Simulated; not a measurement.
Reactions of `BB(C)OC`.

Program: an electronic-structure code. Geometries: PBE0-D4/def2-TZVP. ΔE: electronic, gas phase. CCSD(T)/CBS is the MP2 limit (def2-TZVPP, def2-QZVPP) plus CCSD(T) − MP2 in def2-TZVPP, frozen cores. This one scheme is used for every species. For Br, Ge outer-core shells are correlated without core-valence functions, which leaves a few kJ/mol of doubt a bond. Scalar relativity is left out up to krypton. One conformer a species, not always the lowest. Close contacts that the SMILES don't draw, and that count in the energies: H···Al 1.99 Å in `B[NH][AlH][Cl]`.

Q: Order these by ΔE at CCSD(T)/CBS, lowest first. (Estimate.)
A. `BB(C)OC` + `C[CH2][ZnH]` → `BC[CH2][ZnH]` + `CBOC`
B. `BB(C)OC` + `C[NH][GeH3]` → `B[N](C)[GeH3]` + `CBOC`
C. `BB(C)OC` + CH₄ → `BB(C)C` + CH₃OH
D. `BB(C)OC` + `[NH2][AlH][Cl]` → `B[NH][AlH][Cl]` + `CBOC`
E. `BB(C)OC` + `[AlH3]` → `CO[B](C)[AlH2]` + BH₃
F. `BB(C)OC` + `OC[SiH2]Br` → `BOC[SiH2]Br` + `CBOC`
G. `BB(C)OC` + `B[S][AlH2]` → `BSB` + `CO[B](C)[AlH2]`

A: B (-190.0 kJ/mol), F (-179.4 kJ/mol), D (-153.2 kJ/mol), A (-32.4 kJ/mol), E (+18.0 kJ/mol), G (+52.8 kJ/mol), C (+134.7 kJ/mol).

Largest T1 diagnostic: 0.014, for `BSB`.

Wall times of runs on species here: PBE0-D4/def2-TZVP vibrational analysis (14 runs), 1.7 s to 2.8 min each. They ran on 2 to 4 threads of various AMD EPYC, Arm Neoverse and Intel Xeon processors (where recorded), plus one NVIDIA H100 GPU for one of the runs. Some shared hosts and GPUs; development build.
